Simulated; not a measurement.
W(SMe2)(CO)5 (C₇H₆O₅SW). Charge 0, multiplicity 3. Geometry PBE-D4/def2-SVP; atoms count from 1.

Cartesian coordinates in Å:
```
W -0.699 -1.723 -0.154
S 1.370 1.168 -0.320
C 1.450 1.746 1.399
C 0.285 2.430 -1.044
H 0.434 1.835 1.834
H 1.975 2.720 1.460
H 2.023 0.987 1.966
H -0.676 2.487 -0.495
H 0.782 3.420 -1.043
H 0.089 2.122 -2.089
C -1.904 -3.364 -0.041
O -2.593 -4.300 0.024
C 1.111 -1.914 -1.081
O 2.137 -2.055 -1.615
C -1.409 -0.014 0.673
O -1.853 0.953 1.162
C -1.521 -1.150 -1.956
O -1.959 -0.788 -2.970
C 0.211 -2.173 1.640
O 0.748 -2.385 2.650
```

In the def2 sets W takes a core potential; there is no spin–orbit coupling. At PBE0-D4/def2-SVP a singlet of charge 0 lies 2.40 eV below the triplet, each at its own geometry.

Q: Estimate the Mulliken populations from the PBE0/def2-SVP orbitals of the program.

A: 
```tsv
atom	charge (e)	spin (α − β)	d electrons
W1	0.03	1.00	5.05
S2	-0.06	0.15	–
C3	-0.19	-0.01	–
C4	-0.19	-0.01	–
H5	0.10	0.00	–
H6	0.10	0.00	–
H7	0.11	0.00	–
H8	0.10	0.00	–
H9	0.10	0.00	–
H10	0.11	0.00	–
C11	-0.01	0.12	–
O12	-0.07	0.13	–
C13	0.02	0.14	–
O14	-0.08	0.11	–
C15	-0.01	0.15	–
O16	-0.11	0.10	–
C17	0.14	0.01	–
O18	-0.10	0.03	–
C19	0.14	0.01	–
O20	-0.10	0.03	–
```
Mulliken values and Mayer orders depend strongly on the basis.

Q: Where does the spin sit?

A: Summed by element: W 1.00, S 0.15, C 0.43, H 0.01, O 0.41, of 2 unpaired in all. Largest on single atoms: W1 1.00, C15 0.15, S2 0.15.

Q: And the Mayer bond orders between bonded heavy atoms (over 0.3)?

A: W1–C11 0.94 (2.04 Å); W1–C13 0.93 (2.04 Å); W1–C15 0.96 (2.03 Å); W1–C17 0.89 (2.06 Å); W1–C19 0.89 (2.06 Å); S2–C3 1.01 (1.82 Å); S2–C4 1.01 (1.82 Å); C11–O12 2.33 (1.16 Å); C13–O14 2.33 (1.17 Å); C15–O16 2.25 (1.17 Å); C17–O18 2.33 (1.16 Å); C19–O20 2.33 (1.16 Å).
